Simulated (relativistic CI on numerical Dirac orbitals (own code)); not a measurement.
## Ds¹³⁺: sensitivity of the levels to the model

Base calculation: Dirac-Coulomb-Breit CI, orbitals from a KLI potential per configuration, a model potential for QED, unscaled Slater integrals.

CI space (outside the closed core [Xe] 4f14): 5d¹⁰5f¹¹6s²6p⁶, 5d¹⁰5f¹³6s²6p⁴, 5d¹⁰5f¹²6s²6p⁵, 5d¹⁰5f¹³6p⁶, 5d¹⁰5f¹²6s6p⁶, 5d¹⁰5f¹³6s6p⁵, 5d¹⁰5f¹¹6s6p⁶6d, 5d¹⁰5f¹²6s²6p⁴7s, 5d¹⁰5f¹⁰6s²6p⁶6d, 5d¹⁰5f¹²6s6p⁵7s, 5d⁹5f¹²6s²6p⁶, 5d¹⁰5f¹²6p⁶7s, 5d¹⁰5f¹¹6s6p⁶7s, 5d⁸5f¹³6s²6p⁶, 5d⁹5f¹³6s6p⁶, 5d¹⁰5f¹¹6p⁶7s². Levels of other configurations are missing.

Variants: (1) P86 correlation estimate; (2) one mean potential for all configurations. Shifts of the energy above 5d¹⁰5f¹³6s²6p⁴ ²G°9/2, in cm⁻¹, for the lowest level and the first level of each name with at least 55 % of one term (blank where a level changes its place among those of its configuration and J or its character, or is not in the variant):

| Level | Base | Δ(1) | Δ(2) |
| --- | --- | --- | --- |
| 5d¹⁰5f¹³6s²6p⁴ ²G°9/2 | 0 | 0 | 0 |
| 5d¹⁰5f¹³6s²6p⁴ ⁴G°11/2 | 687 | -3 | -11 |
| 5d¹⁰5f¹³6s²6p⁴ ²D°3/2 | 5783 | -2 | -65 |
| 5d¹⁰5f¹³6s²6p⁴ ⁴D°1/2 | 49987 | 0 | -745 |
| 5d¹⁰5f¹²6s²6p⁵ ⁴H°13/2 | 212406 | +2611 | -8373 |
| 5d¹⁰5f¹²6s²6p⁵ ⁴I°15/2 | 215060 | +2611 | -8376 |
| 5d¹⁰5f¹²6s²6p⁵ ²P°1/2 | 235374 | +2608 | -8360 |
| 5d¹⁰5f¹²6s²6p⁵ ⁴I°13/2 | 262096 | +2611 | -8377 |
| 5d¹⁰5f¹²6s²6p⁵ ²I°13/2 | 283719 | +2614 | -8362 |
| 5d¹⁰5f¹²6s²6p⁵ ²I°11/2 | 285391 | +2600 | -8334 |
| 5d¹⁰5f¹²6s²6p⁵ ²K°15/2 | 301544 | +2612 | -8366 |
| 5d¹⁰5f¹²6s²6p⁵ ⁴G°5/2 | 311514 | +2583 | -8298 |

At this charge transitions that keep the count of f electrons are usually good to a few per cent. Levels and lines within the n = 5 or 6 shells can be off by up to 10 % or somewhat more, and those that change n by about 2 %, since core polarisation is missing. Levels that differ in their count of f electrons can be misplaced by several ten thousand cm⁻¹, since the correlation energy of f electrons is missing or only estimated; rates across such gaps can be off by orders of magnitude. The computed lowest level isn't the tabulated ground level, which NIST ASD gives as 5f11 4I°15/2; for such ions that label comes from theory and may be the wrong one.

Ionisation energy from one configuration of each of the two ions, the ground ones as tabulated or assumed: base 291.534 eV; P86 correlation estimate 293.514 eV. The NIST ASD value (theoretical) is 288 ± 3 eV.

LS names give the leading component of a level, which can be under half, so a name can repeat, a term be missing and a line seem to break the LS rules.

Time and hardware: 3 timed runs behind this needed 3 to 7.2 s of wall time each, on one thread (processor not recorded).
